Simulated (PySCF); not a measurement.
Ga(H)(F)2(NH3) (F₂GaH₄N), SMILES N.[F][GaH][F] (of its parts, which are bonded in the computed structure), neutral, multiplicity 1. Atoms are numbered in the order given.

```xyz
8

Ga     0.2612     0.3453     0.0000
H      0.5185     1.8775     0.0000
F      0.5657    -0.6142     1.4642
F      0.5657    -0.6142    -1.4642
N     -1.7821    -0.1124     0.0000
H     -2.4638     0.6467     0.0000
H     -1.9293    -0.6934     0.8287
H     -1.9293    -0.6934    -0.8287
```
Charge 0, spin multiplicity 1.

Geometry optimised at ωB97X-D3(BJ)/def2-SVP.

Two levels are set side by side: PBE/pcSseg-1 (PySCF) and KT2/pcSseg-1 (PySCF). GIAO shifts against CFCl3 (¹⁹F), NH3 (¹⁵N), TMS (¹H) at the same level; non-relativistic, no solvent, atoms listed together averaged. Differences are taken from unrounded values.

```tsv
quantity	KT2
δ(¹H) of H2 (ppm)	5.08
δ(¹⁹F) of F3, F4 (ppm)	-201.2
δ(¹⁵N) of N5 (ppm)	42.0
```

Question: What does PBE give, and how far is it from KT2? (Estimate from the structure and the level; the computed values follow.)

Answer: 
| quantity | PBE | PBE minus KT2 |
|---|---|---|
| δ(¹H) of H2 (ppm) | 5.12 | 0.04 |
| δ(¹⁹F) of F3, F4 (ppm) | -196.0 | 5.1 |
| δ(¹⁵N) of N5 (ppm) | 45.6 | 3.6 |

Rough cost on one machine, each run with all the roots and properties that it gave: KT2 against PBE within a factor of 2.
